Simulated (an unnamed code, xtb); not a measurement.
PBE-D3(BJ) against CCSD(T) for [CCl2]+, multiplicity 2. Each level is taken at its own relaxed geometries (xtb for GFN1-xTB, GFN2-xTB; the unnamed code for the rest; where no basis is named, def2-TZVP; correlated levels with the program's default frozen cores; DFT functionals carry a dispersion term only where D3 is named; B3LYP without a tag has the VWN-RPA local term).

The structure compared is the lowest at CCSD(T) among those that both levels reach and that pass the checks made (modes over 15 cm⁻¹, clear bonding, no singlet with degenerate open orbitals and, where defined, T1 under 0.022 for singlets or 0.03 for open shells and <S²> within 0.1 of the pure value). Its geometry at CCSD(T):

```xyz
3

C      0.0000     0.0000    -0.4048
Cl     1.4745     0.0000     0.2024
Cl    -1.4745     0.0000     0.2024
```
Charge +1, spin multiplicity 2.

| quantity | GFN1-xTB | GFN2-xTB | B3LYP/6-31G* | HF/6-31G* | PBE-D3(BJ) | B3LYP (VWN5)-D3(BJ) | MP2 | CCSD(T) | PBE-D3(BJ) − CCSD(T) |
|---|---|---|---|---|---|---|---|---|---|
| mean Cl–C bond (Å) | 1.581 | 1.573 | 1.605 | 1.590 | 1.597 | 1.591 | 1.582 | 1.595 | +0.002 |
| highest mode (cm⁻¹) | 1289 | 1167 | 1211 | 1273 | 1213 | 1221 | 1288 | 1229 | -15 |
| harmonic zero-point energy (kcal/mol) | 3.32 | 3.16 | 3.30 | 3.50 | 3.26 | 3.29 | 3.47 | 3.32 | -0.06 |

The ab initio and DFT runs are unrestricted. CCSD(T) started from a stationary point reached with frozen-core MP2/def2-TZVP. Only some starts were tried; other isomers or loose complexes may lie lower. Modes are matched by rank, not by symmetry. 

CCSD(T) is a level with limits of its own, so these are differences from it and not errors. Differences are taken before rounding.
Like structures have the same bonds, angles within 12° and torsions within 30°; open shells and d-metal species must also agree within 0.045 Å and 12 % in the top mode, and such a diatomic may not be both longer by over 0.015 Å and stiffer by over 3 % at one level, to screen out the grossest mismatches of electronic state.
GFN1-xTB, GFN2-xTB: This xTB method has no spin polarisation; the multiplicity only sets the occupations.
Bonds are judged by distance (1.2 times the sum of covalent radii, 1.32 for bridging hydrogen, 1.5 where pieces are held stiffly; atoms across a flat four-ring of two O, N, S or halogen bridges, and doubly bridged s-block atoms, are not joined).
